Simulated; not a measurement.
Exchange energies: the exact (Fock) value of the Kohn-Sham orbitals and density-functional approximations, in hartree. Species: Po61+ [Ar] 3d5; Ga3+ [Ar] 3d10. Method: non-relativistic Kohn-Sham, exchange-only B88, spin-polarised, spherical densities, point nucleus; computed with a radial shooting solver on a logarithmic mesh with Libxc functionals. Every spin shell is full or empty, so the densities are truly spherical. Functionals are evaluated on that one density, not self-consistently.

functional     Po61+      Ga3+
exact       -220.669  -72.7405
LDA          -207.94   -68.535
PBEsol       -214.77   -70.906
revPBE       -219.93   -72.707
OPTX         -222.88   -73.414
AM05         -209.25   -68.933
SOGGA        -214.70   -70.889
G96          -221.28   -73.080
APBE         -221.15   -73.184
TPSS         -219.99   -72.831
SCAN         -220.89   -72.983

Of two timed runs behind this, the shorter took 0.18 s of wall time and the longer 0.23 s, on one thread (processor not recorded).
